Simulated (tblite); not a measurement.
Problem. What does the GFN2-xTB structure of `C[C@@]1(F)CCC[C@H](F)C1` look like in three dimensions?

Solution. 
```xyz
21
C7H12F2 angstrom
C     -2.010   -0.054   -0.518
C     -1.004   -0.110    0.624
F     -1.749   -0.241    1.802
C     -0.080   -1.329    0.548
C      0.973   -1.183   -0.546
C      1.789    0.090   -0.346
C      0.864    1.300   -0.330
F      1.609    2.444   -0.099
C     -0.189    1.177    0.765
H     -2.664    0.805   -0.392
H     -1.504    0.023   -1.475
H     -2.621   -0.954   -0.511
H     -0.681   -2.224    0.382
H      0.413   -1.435    1.517
H      0.493   -1.159   -1.527
H      1.636   -2.049   -0.526
H      2.323    0.049    0.606
H      2.528    0.203   -1.142
H      0.399    1.453   -1.313
H      0.317    1.165    1.733
H     -0.852    2.044    0.747
```

Orientation and origin are arbitrary. Atoms count from 1 in this order. The 6-membered ring C2–C4–C5–C6–C7–C9 has internal angles of 109.8° to 112.1° (sum 666°, against 720° for a flat polygon); it is puckered, 0.23 Å rms from its mean plane, widest ring torsion 58°. Of the pairs four or more bonds apart, H11···H15 is among the closest relative to their van der Waals radii: 2.32 Å, 97 % of the sum of Bondi's values.

Bonds between heavy atoms (Å): C1–C2 1.523, C2–F3 1.400, C2–C4 1.531, C4–C5 1.526, C5–C6 1.525, C6–C7 1.523, C7–F8 1.384, C7–C9 1.524, C2–C9 1.530.

Computed geometry: GFN2-xTB, gas phase.

Point group: C1 (no symmetry element, even within 0.4 Å). Its GFN2-xTB frequencies are all real (lowest 125 cm⁻¹). One conformer, not necessarily the lowest (C1–C2–C4–C5 74°, C2–C4–C5–C6 56°, C4–C5–C6–C7 -58°, C5–C6–C7–F8 178°). 3 starts were optimised and ended at 0.00, 0.00 and 2.16 kcal/mol (GFN2-xTB); the lowest of these is shown.

Wall-clock times with 21 atoms in the input: GFN2-xTB harmonic vibrations run, 0.77 s; GFN2-xTB geometry optimisation, 0.83 s. They ran on one thread of Arm Neoverse V1. The times give a sense of scale, and aren't a controlled comparison. The hosts were shared with other jobs, which can slow a run.
